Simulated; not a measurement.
All-electron atom: Zr IV in [Ar] 3d10 4s1 4p6 4d2 (not the ground configuration).

Calculated with a radial shooting solver on a logarithmic mesh with Libxc functionals: scalar-relativistic Kohn-Sham, SCAN, spin-polarised, spherical densities, finite nucleus; open shells are filled with parallel spins first (spin-orbit coupling, left out, can overturn this in heavy ions); meta-GGA in the generalised Kohn-Sham scheme; Fermi nuclear charge, rms radius 4.2694 fm.

Energy parts (hartree):
total: -3595.81886
kinetic: 3697.39011
electron-nucleus: -8615.60550
Hartree: 1436.14405
exchange-correlation: -113.74752

Orbitals (lengths in bohr, moments of r in powers of bohr; <r^-3> diverges for s and p1/2; r(max) is where P^2 peaks):
orbital,occ.,eigenvalue (hartree),r(max),<r^-3>
1s up,1,-657.7839,0.02414,-
1s down,1,-657.7747,0.02414,-
2s up,1,-92.63627,0.1368,-
2s down,1,-92.62096,0.1368,-
2p up,3,-82.63060,0.1095,2154
2p down,3,-82.61570,0.1095,2154
3s up,1,-16.36870,0.4075,-
3s down,1,-16.35589,0.4077,-
3p up,3,-13.07362,0.4019,347.7
3p down,3,-13.05776,0.4022,347.4
3d up,5,-7.69708,0.3482,45.07
3d down,5,-7.67424,0.3483,45.10
4s up,1,-3.21133,1.075,-
4p up,3,-2.35039,1.166,47.57
4p down,3,-2.21784,1.168,47.43
4d up,2,-1.12958,1.448,3.873

The highest occupied level is 4d up at -30.737 eV. The electron density at the nucleus is 7.595e+04 e/bohr^3 (large components only). Summed over all electrons, <r^2> = 25.44 bohr^2, which gives a Langevin (diamagnetic) susceptibility term of -20.1 x 10^-6 cm^3/mol. The density falls to 0.001 e/bohr^3 at r = 3.34 bohr. Spin moment in Bohr magnetons: 3. The spin density at the nucleus is 99.89 e/bohr^3 (1s 0.59, 2s -0.09, 3s 1.09, 4s 98.31).

Empty levels of this run are not shown, since the potential may be unsettled where no density lies.

Time and hardware: the calculation behind this took 0.28 s of wall time on one thread (processor not recorded).
